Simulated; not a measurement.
`C[SiH](F)[SiH2]F` + `BO` → `BO[SiH](C)F` + `F[SiH3]`  (cleavage of the Si–Si bond)

Isolated molecules relaxed with PBE0-D4/def2-TZVP; ΔE leaves out vibrations. CCSD(T)/CBS is the MP2 limit (def2-TZVPP, def2-QZVPP) plus CCSD(T) − MP2 in def2-TZVPP, frozen cores. This one scheme is used for every species. Functionals use def2-TZVPP. B3LYP here is the variant with VWN-RPA as its local correlation; programs differ in this. Each species was taken in one conformer, which may not be the lowest.

```json
{"level": "r2SCAN-D4", "ΔE (kJ/mol)": "-122.1", "difference from CCSD(T)/CBS": "6.7"}
{"level": "B3LYP-D4", "ΔE (kJ/mol)": "-123.5", "difference from CCSD(T)/CBS": "5.3"}
{"level": "ωB97M-V", "ΔE (kJ/mol)": "-129.8", "difference from CCSD(T)/CBS": "-1.0"}
{"level": "PBE", "ΔE (kJ/mol)": "-99.3", "difference from CCSD(T)/CBS": "29.5"}
{"level": "r2SCAN", "ΔE (kJ/mol)": "-122.3", "difference from CCSD(T)/CBS": "6.5"}
{"level": "MP2/def2-TZVPP", "ΔE (kJ/mol)": "-137.2", "difference from CCSD(T)/CBS": "-8.4"}
{"level": "CCSD(T)/def2-TZVPP", "ΔE (kJ/mol)": "-130.0", "difference from CCSD(T)/CBS": "-1.2"}
{"level": "HF/def2-QZVPP", "ΔE (kJ/mol)": "-155.0", "difference from CCSD(T)/CBS": "-26.2"}
{"level": "SCS-MP2/def2-QZVPP", "ΔE (kJ/mol)": "-139.2", "difference from CCSD(T)/CBS": "-10.4"}
{"level": "CCSD/CBS(def2)", "ΔE (kJ/mol)": "-131.8", "difference from CCSD(T)/CBS": "-3.0"}
{"level": "CCSD(T)/CBS", "ΔE (kJ/mol)": "-128.8", "difference from CCSD(T)/CBS": "0"}
```

Largest T1 diagnostic among the species: 0.014.

From PBE to PBE0 (25 % exact exchange), in def2-TZVPP and without D4, ΔE moves by −10.6 kJ/mol. In def2-TZVPP, CCSD(T) changes the Hartree–Fock value by +22.8 kJ/mol (the triples alone add +3.0 kJ/mol) and MP2 changes it by +15.6 kJ/mol.

CCSD(T)/CBS has its own doubt, a few kJ/mol and more with outer-core shells, so smaller differences from it don't rank the levels.

Wall times of runs on species here (5 to 11 atoms): PBE0-D4/def2-TZVPP single point (4 runs), 0.55 to 2.9 s each; r2SCAN-D4/def2-TZVPP single point (4 runs), 1.4 to 4.8 s each; PBE0-D4/def2-TZVP vibrational analysis (3 runs), 7.5 s to 2.2 min each; CCSD(T)/def2-TZVPP single point (4 runs), 1.4 s to 2.7 min each. They ran on 2 to 4 threads of Arm Neoverse V1 or Arm Neoverse V2 (where recorded). Some hosts were shared with other jobs. The program was a development build.
